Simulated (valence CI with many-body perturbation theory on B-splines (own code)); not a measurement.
## E1 transitions of Lr²¹⁺

Level of theory: valence CI with perturbative core correlation (CI+MBPT): four valence electrons over a frozen Dirac-Fock core [Xe] 4f14 5d10, radial functions for each j: 7 s, 7 p, 7 d, 7 f, 4 g, 2 h, with the one-electron correlation potential Σ1 (screened to all orders), the two-electron term Σ2, the three-electron term Σ3, Breit, model QED; selected single and double excitations, second order for the rest, scaled by the run's own slope (own B-spline code, finite nucleus).

No measured levels were compared; by estimate terms of the open shell hold to a few per cent of their energy, and close levels can change places; configurations with another count of f electrons can be misplaced by thousands of cm⁻¹.

Lines 51 to 100 of 559 in falling wavelength, among levels below 47.483 eV, chosen from the strongest by gf and those to the six lowest levels. Wavelengths and rates use the calculated energies, so an error of 2000 cm⁻¹ moves a line at 79.94 nm by 1.6 % and its rate by three times that or more. Electric multipoles are in the length gauge, E1 and E2 with the static RPA response of the core. Weak lines are less certain than strong ones. Lines between different terms over intervals too small for the method are left out, as are lines whose strength nearly cancels. Where a level lies close to another of its J and parity, the split of strength between their lines is uncertain. The highest levels of a list are the least certain.

Levels are named by their leading jj configuration (3d3/2^4 stands for four electrons in 3d with j = 3/2), which in mixed levels can hold well under half, so a name can repeat and another be missing. Letters in brackets count levels of one name in rising energy.

```tsv
λ vac (nm)	Upper	Lower	A (s⁻¹)	log gf	Branch %
79.94	(5f5/2^2 5f7/2 6s) J=1 [b]	(5f5/2 5f7/2 6s^2) J=2	1.74e+06	-3.30	73.1
79.72	(5f5/2^2 5f7/2^2) J=4 [d]	(5f5/2 5f7/2^2 6s) J=4 [e]	5.63e+05	-3.32	2.8
79.15	(5f5/2 5f7/2^3) J=8	(5f7/2^3 6s) J=7	4.42e+05	-3.15	30.9
79.02	(5f5/2^2 6s 6p1/2) J=3 [a]	(5f5/2 6s^2 6p1/2) J=3	1.02e+06	-3.18	0.0
78.84	(5f5/2^2 5f7/2^2) J=8 [a]	(5f5/2 5f7/2^2 6s) J=7 [b]	3.92e+05	-3.21	19.9
78.63	(5f5/2^3 6s) J=2 [a]	(5f5/2^2 6s^2) J=2	1.75e+06	-3.09	84.5
78.59	(5f5/2 5f7/2 6s 6p1/2) J=4 [d]	(5f7/2 6s^2 6p1/2) J=4	1.54e+06	-2.89	0.0
78.49	(5f5/2 5f7/2^3) J=3	(5f5/2 5f7/2^2 6s) J=3 [f]	9.90e+05	-3.19	7.2
78.46	(5f5/2^3 5f7/2) J=4 [a]	(5f5/2^2 5f7/2 6s) J=3 [b]	7.42e+05	-3.21	15.2
78.46	(5f5/2^2 5f7/2^2) J=9	(5f5/2 5f7/2^2 6s) J=9	9.07e+05	-2.80	45.1
78.42	(5f5/2^2 6s 6p1/2) J=2 [b]	(5f5/2 6s^2 6p1/2) J=2	4.01e+06	-2.73	0.1
78.23	(5f5/2^2 5f7/2^2) J=8 [b]	(5f5/2 5f7/2^2 6s) J=9	5.87e+05	-3.04	14.9
78.08	(5f5/2 5f7/2^3) J=5	(5f5/2 5f7/2^2 6s) J=4 [g]	9.67e+05	-3.01	6.5
78.05	(5f5/2 5f7/2 6s 6p1/2) J=4 [c]	(5f7/2 6s^2 6p1/2) J=3	2.22e+06	-2.74	0.1
78.01	(5f5/2 5f7/2^2 6s) J=3 [g]	(5f5/2 6s^2 6p1/2) J=3	1.15e+06	-3.14	0.1
77.96	(5f5/2^2 5f7/2 6s) J=6 [c]	(5f5/2 5f7/2 6s^2) J=6	1.80e+06	-2.67	55.3
77.80	(5f5/2 5f7/2 6s 6p1/2) J=3 [b]	(5f7/2 6s^2 6p1/2) J=3	1.02e+06	-3.19	0.0
77.78	(5f5/2^3 5f7/2) J=3 [b]	(5f5/2^2 5f7/2 6s) J=2 [c]	1.38e+06	-3.06	15.9
77.60	(5f5/2^3 5f7/2) J=4 [a]	(5f5/2^2 5f7/2 6s) J=4 [c]	6.85e+05	-3.25	14.1
77.59	(5f5/2^2 5f7/2 6s) J=4 [b]	(5f5/2 5f7/2 6s^2) J=3	2.34e+05	-3.72	24.2
77.48	(5f5/2^2 5f7/2 6s) J=4 [b]	(5f5/2 5f7/2 6s^2) J=4	1.90e+05	-3.81	19.6
77.38	(5f5/2^3 5f7/2) J=8	(5f5/2^2 5f7/2 6s) J=7 [b]	6.92e+05	-2.98	29.7
77.33	(5f5/2 5f7/2 6s 6p1/2) J=3 [c]	(5f7/2 6s^2 6p1/2) J=4	9.03e+05	-3.25	0.0
77.32	(5f5/2 5f7/2^2 6s) J=4 [b]	(5f7/2^2 6s^2) J=4	7.26e+05	-3.23	50.9
77.24	(5f5/2^2 5f7/2^2) J=4 [b]	(5f5/2 5f7/2^2 6s) J=4 [d]	7.95e+05	-3.19	9.0
76.94	(5f5/2^3 5f7/2) J=5 [b]	(5f5/2^2 5f7/2 6s) J=5 [d]	1.37e+06	-2.87	14.6
76.93	(5f5/2^2 5f7/2 6s) J=5 [b]	(5f5/2 5f7/2 6s^2) J=5	1.62e+05	-3.80	20.2
76.54	(5f5/2^3 5f7/2) J=4 [b]	(5f5/2^2 5f7/2 6s) J=4 [d]	1.03e+06	-3.09	9.0
76.33	(5f5/2^2 5f7/2^2) J=5 [b]	(5f5/2 5f7/2^2 6s) J=6 [c]	6.28e+05	-3.22	7.7
76.30	(5f5/2^4) J=2	(5f5/2^3 6s) J=3	1.18e+06	-3.29	9.4
76.15	(5f5/2^3 5f7/2) J=4 [b]	(5f5/2 5f7/2^2 6s) J=5 [a]	8.21e+05	-3.19	7.1
76.11	(5f5/2^2 6s 6p1/2) J=4 [b]	(5f5/2 6s^2 6p1/2) J=3	9.60e+05	-3.12	0.0
75.95	(5f5/2^2 5f7/2^2) J=7 [b]	(5f5/2 5f7/2^2 6s) J=6 [d]	5.75e+05	-3.13	13.4
75.46	(5f5/2^3 5f7/2) J=4 [a]	(5f5/2^2 5f7/2 6s) J=4 [b]	8.00e+05	-3.21	16.4
75.44	(5f5/2^2 5f7/2 6s) J=4 [c]	(5f5/2 5f7/2 6s^2) J=3	4.88e+05	-3.43	72.3
74.65	(5f5/2^2 5f7/2 6s) J=3 [b]	(5f5/2 5f7/2 6s^2) J=3	9.53e+05	-3.25	66.7
74.51	(5f5/2^2 5f7/2^2) J=3 [f]	(5f5/2 5f7/2^2 6s) J=3 [f]	1.03e+06	-3.22	5.9
74.48	(5f5/2 5f7/2^3) J=6	(5f7/2^3 6s) J=6	4.95e+05	-3.27	5.0
74.13	(5f5/2^2 5f7/2^2) J=6 [a]	(5f5/2^2 5f7/2 6s) J=5 [d]	4.30e+05	-3.34	17.0
74.06	(5f5/2^2 5f7/2^2) J=4 [b]	(5f5/2 5f7/2^2 6s) J=5 [c]	1.83e+06	-2.87	20.8
74.04	(5f5/2^3 5f7/2) J=3 [a]	(5f5/2^2 5f7/2 6s) J=4 [c]	1.13e+06	-3.19	17.4
73.74	(5f5/2 5f7/2^3) J=3	(5f5/2 5f7/2^2 6s) J=4 [f]	2.13e+06	-2.92	15.6
73.49	(5f5/2^3 5f7/2) J=3 [a]	(5f5/2^2 5f7/2 6s) J=2 [b]	1.01e+06	-3.24	15.6
73.47	(5f5/2^2 5f7/2^2) J=5 [b]	(5f5/2 5f7/2^2 6s) J=4 [b]	7.65e+05	-3.17	9.4
73.45	(5f5/2^2 5f7/2 6s) J=5 [d]	(5f5/2 5f7/2 6s^2) J=6	1.28e+06	-2.94	44.5
73.41	(5f5/2^3 5f7/2) J=3 [b]	(5f5/2^2 5f7/2 6s) J=3 [b]	1.60e+06	-3.04	18.5
73.29	(5f5/2 5f7/2^3) J=5	(5f5/2 5f7/2^2 6s) J=5 [e]	7.35e+05	-3.19	4.9
73.23	(5f5/2 5f7/2^2 6s) J=2 [a]	(5f5/2 5f7/2 6s^2) J=1	3.07e+06	-2.91	73.0
73.04	(5f5/2^2 5f7/2^2) J=5 [f]	(5f7/2^3 6s) J=4 [a]	1.61e+06	-2.85	4.0
72.99	(5f5/2^2 5f7/2 6s) J=6 [b]	(5f5/2 5f7/2 6s^2) J=5	3.44e+05	-3.45	73.2
```

(1) How does gf follow from A for the line at 74.13 nm?

Results:

(1) gf = 1.4992 × (2J+1)_upper × A / σ², with σ = 134897 cm⁻¹ and 2J+1 = 13: gf = 0.000461.

Timing: the calculation behind this needed 7.3 min (wall time) on one thread of Intel Xeon at 2.3 GHz. The host was shared, so the time is rough.
